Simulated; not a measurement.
Values are calculated unless marked as measured or tabulated.
U3+, 89 electrons, occupied as [Xe] 4f14 5d10 5f3 6s1 6p6 6d1 (not the ground configuration).

Code: a radial shooting solver on a logarithmic mesh with Libxc functionals. Model: scalar-relativistic Kohn-Sham, LDA (Slater exchange, VWN5 correlation), spin-polarised, spherical densities, finite nucleus; open shells are filled with parallel spins first (spin-orbit coupling, left out, can overturn this in heavy ions); Fermi nuclear charge, rms radius 5.8571 fm.

Energy parts (eV):
part                       energy
total                  -760407.76
kinetic                 892701.76
electron-nucleus      -1921529.74
Hartree                 280859.35
exchange-correlation    -12439.13

Orbitals (lengths in bohr, moments of r in powers of bohr; r(90%) holds 90 % of the orbital's charge):
orbital  occ.  eigenvalue (eV)      <r^2>  r(90%)
1s up       1        -115861.6  0.0002623  0.0253
1s down     1        -115861.5  0.0002623  0.0253
2s up       1        -21689.72   0.003918  0.0896
2s down     1        -21689.64   0.003918  0.0896
2p up       3        -18046.66   0.003498  0.0874
2p down     3        -18046.59   0.003498  0.0874
3s up       1        -5496.691    0.02509   0.217
3s down     1        -5496.360    0.02509   0.217
3p up       3        -4484.774    0.02687   0.228
3p down     3        -4484.435    0.02687   0.228
3d up       5        -3601.796    0.02237   0.214
3d down     5        -3601.510    0.02237   0.214
4s up       1        -1419.908     0.1159   0.458
4s down     1        -1419.613     0.1159   0.458
4p up       3        -1089.052     0.1353   0.498
4p down     3        -1088.767     0.1352   0.498
4d up       5        -754.7863     0.1476   0.530
4d down     5        -754.4745     0.1476   0.530
4f up       7        -400.2380     0.1473   0.550
4f down     7        -399.8390     0.1472   0.550
5s up       1        -337.2163     0.4976   0.942
5s down     1        -336.0273     0.4962   0.940
5p up       3        -234.6609     0.6338    1.07
5p down     3        -233.1449     0.6309    1.07
5d up       5        -126.5762     0.8853    1.29
5d down     5        -124.6216     0.8790    1.28
5f up       3         -30.1695      2.214    2.15
5f down     0         -27.7468      2.266    2.18
6s up       1         -74.8298      2.341    2.05
6s down     0         -72.1684      2.359    2.06
6p up       3         -49.1444      3.422    2.50
6p down     3         -46.7978      3.491    2.53
6d up       1         -24.6100      6.725    3.56
6d down     0         -23.0221      7.088    3.66
6f up       0          -9.6066      24.95    6.87
6f down     0          -9.1625      27.59    7.22
7s up       0         -23.4178      11.08    4.43
7s down     0         -22.3570      11.56    4.54
7p up       0         -16.9984      16.51    5.42
7p down     0         -16.2527      17.47    5.58
7d up       0         -10.3508      32.28    7.61
7d down     0          -9.9994      34.42    7.85

The highest occupied level is 6d up at -24.610 eV. The configuration is held as typed, so some empty levels lie below it. The spin density at the nucleus is 1431 e/bohr^3 (1s 4, 2s -0, 3s -5, 4s 4, 5s -27, 6s 1455). Spin moment in Bohr magnetons: 5. Summed over all electrons, <r^2> = 55.10 bohr^2, which gives a Langevin (diamagnetic) susceptibility term of -43.6 x 10^-6 cm^3/mol. The density falls to 0.001 e/bohr^3 at r = 3.81 bohr.

Timing: the calculation behind this needed 0.29 s of wall time on one thread (processor not recorded).
